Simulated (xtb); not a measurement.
xtb input (GFN2-xTB):

```bash
xtb mol.xyz --gfn 2 --ohess tight --chrg 0 --uhf 1
```
mol.xyz:
```
17

C     -2.74951921    -0.77517134    -0.28598668
C     -1.52857285    -0.11156144     0.39953258
C     -0.25600858    -0.31242142    -0.44128127
C      0.95681494     0.41890221     0.27363437
C      2.19217578     0.30297793    -0.62913482
O      1.21925167    -0.26252415     1.54935672
H     -3.66533863    -0.64389243     0.31049866
H     -2.92151415    -0.30467280    -1.26746081
H     -1.38590162    -0.57240996     1.41191359
H     -1.77188232     0.95075905     0.54848626
H     -0.38742354     0.13865446    -1.38616412
H     -0.05145711    -1.34766045    -0.50238545
H      0.69658578     1.44107292     0.44666852
H      3.06736192     0.72780305    -0.09176872
H      2.08969491     0.79031116    -1.59968302
H      2.48026666    -0.77986135    -0.72705585
H      1.97721126     0.18216924     1.96117849
```

End of the output:

```
   ------------------------------------------------------------------------
    298.15    0.956591E-02    0.155930E+00    0.420252E-01    0.113904E+00
   ------------------------------------------------------------------------

         :::::::::::::::::::::::::::::::::::::::::::::::::::::
         ::                  THERMODYNAMIC                  ::
         :::::::::::::::::::::::::::::::::::::::::::::::::::::
         :: total free energy         -20.175509225412 Eh   ::
         ::.................................................::
         :: total energy              -20.289413597762 Eh   ::
         :: zero point energy           0.146363616183 Eh   ::
         :: G(RRHO) w/o ZPVE           -0.032459243834 Eh   ::
         :: G(RRHO) contrib.            0.113904372350 Eh   ::
         :::::::::::::::::::::::::::::::::::::::::::::::::::::

optimized geometry written to: xtbopt.xyz

           -------------------------------------------------
          | TOTAL ENERGY              -20.289413597762 Eh   |
          | TOTAL ENTHALPY            -20.133484068085 Eh   |
          | TOTAL FREE ENERGY         -20.175509225412 Eh   |
          | GRADIENT NORM               0.000566868679 Eh/α |
          | HOMO-LUMO GAP               9.313313911274 eV   |
           -------------------------------------------------

------------------------------------------------------------------------
------------------------------------------------------------------------
 total:
 SCF:
 ANC optimizer:
 analytical hessian:
```
